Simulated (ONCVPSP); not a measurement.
PBEsol ONCV dataset for potassium, scalar-relativistic all-electron reference.

potassium (K), optimised norm-conserving Vanderbilt (ONCV), made with ONCVPSP 4.0.1 (PBEsol, scalar-relativistic). Core [Ne], reference 3s2 3p6 3d1. Waves: 3s: rc 1.45 bohr, ncon 4, nbas 8, qcut 7.7 1/bohr, 2 projectors, debl 3.2 Ha; 3p: rc 1.20 bohr, ncon 4, nbas 7, qcut 6.7 1/bohr, 2 projectors, debl 3.2 Ha; 3d: rc 4.00 bohr, ncon 4, nbas 8, qcut 2.2 1/bohr, 1 projector; f scattering state at 0.36 Ha: rc 3.75 bohr, ncon 4, nbas 8, qcut 3 1/bohr, 1 projector. Local part: polynomial inside 0.90 bohr (lpopt 5, dvloc0 0 Ha). Core correction: Teter function, fcfact 3.75, rcfact 1.75.

All-electron outer shells of the reference configuration (PBEsol, scalar-relativistic, ld1.x):

```csv
shell,level (eV),outermost node (bohr),outermost maximum (bohr)
3s,-36.83,0.48,1.08
3p,-20.37,0.45,1.15
3d,-0.63,–,7.91
```

Calculated quality:

```
Cutoffs needed             : 21 Ha and 67 Ha (the cutoffs (Ha) at which the residual kinetic energy of the hardest occupied pseudo-wave falls to 1 and 0.1 mHa per electron)
Ghost test                 : no bound ghost flagged; GHOST(+) flagged for d at 9.2 eV, f at 12.0 eV, s at 245.7 eV
Configuration tests        : 1 of 4 tests not solved or not reliable
rms error of d²Exc/dni dnj : 1.70 mHa without and 2.23 mHa with the model core
```

Generation and tests took about 5.2 s on one core of a shared server CPU.
